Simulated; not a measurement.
Species: Pa30+. Configuration: [Kr] 4d10 4f14 5s1. Method: scalar-relativistic Kohn-Sham, PBEsol, spin-polarised, spherical densities, finite nucleus; open shells are filled with parallel spins first (spin-orbit coupling, left out, can overturn this in heavy ions); Fermi nuclear charge, rms radius 5.6995 fm; computed with a radial shooting solver on a logarithmic mesh with Libxc functionals.

X-ray form factor f0, the Fourier transform of the density (f0(0) = 61):

sin(theta)/lambda (1/angstrom),f0 (electrons)
0.05,60.901
0.1,60.607
0.15,60.121
0.2,59.452
0.25,58.608
0.3,57.603
0.4,55.166
0.5,52.272
0.6,49.062
0.8,42.248
1,35.671
1.25,28.666
1.5,23.377
2,17.153

The run behind this took 0.21 s (wall time) on one thread (processor not recorded).
